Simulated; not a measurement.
Ionisation ladder of gadolinium, from Gd XVI to Gd XIX. Each ion is in the ground configuration listed by NIST, and IE = E(next ion) - E(this ion). All-electron calculation, scalar-relativistic Kohn-Sham, PBEsol, spin-polarised, spherical densities, finite nucleus; open shells are filled with parallel spins first (spin-orbit coupling, left out, can overturn this in heavy ions); Fermi nuclear charge, rms radius 5.1569 fm. Program: a radial shooting solver on a logarithmic mesh with Libxc functionals.

species,configuration,E (hartree),"IE, Delta-SCF (eV)",-e(HOMO) (eV),HOMO,<r> HOMO (bohr),"IE, NIST (eV)",kind,error (eV)
Gd XVI,[Kr] 4d10 4f3,-11195.7234,315.67,299.13,4f up,0.645,319,theory,-3.3
Gd XVII,[Kr] 4d10 4f2,-11184.1228,349.55,332.39,4f up,0.628,352,theory,-2.5
Gd XVIII,[Kr] 4d10 4f1,-11171.2771,384.63,366.89,4f up,0.613,384,theory,+0.2
Gd XIX,[Kr] 4d10,-11157.1422,568.26,550.10,4d,0.583,565,theory,+3.3

Reference values: NIST Atomic Spectra Database (exp. = measured, semi-emp. = semi-empirical, theory = theoretical value adopted there). Errors are taken from the NIST values before rounding. The ionisation energy per charge of the ion left behind rises most, in proportion, at Gd XIX ([Kr] 4d10), from 21.368 to 29.909 eV. Open shells are spherical and high-spin; term and fine-structure splittings are not resolved. Spin-orbit splitting is averaged out at the scalar-relativistic level.

Cost: 5 timed runs behind this took 0.19 to 4 s of wall time each (median 0.2 s), on one thread (processor not recorded).
